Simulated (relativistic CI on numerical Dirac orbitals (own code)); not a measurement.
# Sensitivity of the levels of No LXXXIII to α and to the nuclear radius

Calculated at this level of theory: Dirac-Coulomb-Breit CI, separate exchange-only KLI orbitals for each configuration, derivatives by finite differences, unscaled Slater integrals, QED left out (own radial code, finite nucleus).

Configuration list (outside the closed core [Ne]): 3s²3p⁶3d², 3s²3p⁵3d³, 3s²3p⁴3d⁴, 3s3p⁶3d³, 3s3p⁵3d⁴, 3s²3p⁶3d4s, 3s²3p⁶3d4p, 3s²3p⁶4s². Levels of other configurations are missing.

With x = (α/α₀)² − 1 an excitation energy changes as ω = ω₀ + qx; K = 2q/ω₀ is the relative enhancement. Terms are leading LS components, so labels can repeat. The field-shift factor is F = δν/δ⟨r²⟩ for the transition from the lowest level.

Lowest level 3s²3p⁶3d² ³F2.

```
         Level  ω₀ (cm⁻¹)   q (cm⁻¹)      K  F (GHz/fm²)
 3s²3p⁶3d² ³P0     307040      45700  0.298         9.32
 3s²3p⁶3d² ³F3    2669665  2.825e+06   2.12          370
 3s²3p⁶3d² ³P2    2796004  2.832e+06   2.03          367
 3s²3p⁶3d² ¹G4    2834774  2.812e+06   1.98          373
 3s²3p⁶3d² ³P1    2870537   2.86e+06   1.99          369
3s²3p⁵3d³ ³D°2    3471206     395000  0.228          260
3s²3p⁵3d³ ³P°1    3563160     424600  0.238          262
3s²3p⁵3d³ ³F°3    3588313     381300  0.213          265
3s²3p⁵3d³ ³P°0    3589503     418700  0.233          255
 3s²3p⁶3d² ³F4    5433262  5.652e+06   2.08          739
 3s²3p⁶3d² ¹D2    5547732  5.677e+06   2.05          739
 3s²3p⁶3d² ¹S0    5837546  5.699e+06   1.95          754
3s²3p⁵3d³ ⁵F°3    6015554  3.199e+06   1.06          637
```

At this charge energies of transitions that change n are usually good to better than 1 %, and those within a shell (Δn = 0) to a few per cent.
